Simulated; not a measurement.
Family: octahedral metal halide clusters. All species are isolated molecules in the gas phase. Each species was relaxed from one start; no search for lower structures was made at this level. Multiplicities of some members were assumed. In the def2 sets, heavy atoms carry core potentials.

Computed with PBE0-D3(BJ)/def2-SVPD // PBE-D3(BJ)/def2-SVP. All candidates: charge +2, multiplicity 1.

```yaml
HOMO–LUMO gap: 2.61 eV
HOMO: -10.73 eV
LUMO: -8.12 eV
```

Problem. Which member has these values?
A. [Ta6Cl12(H2O)6]2+
B. [Re6Se8(H2O)6]2+
C. [Nb6Cl12(H2O)6]2+

Solution. A, [Ta6Cl12(H2O)6]2+. The others give [Nb6Cl12(H2O)6]2+: 2.34 eV, -11.02 eV, -8.68 eV; [Re6Se8(H2O)6]2+: 3.94 eV, -11.98 eV, -8.04 eV
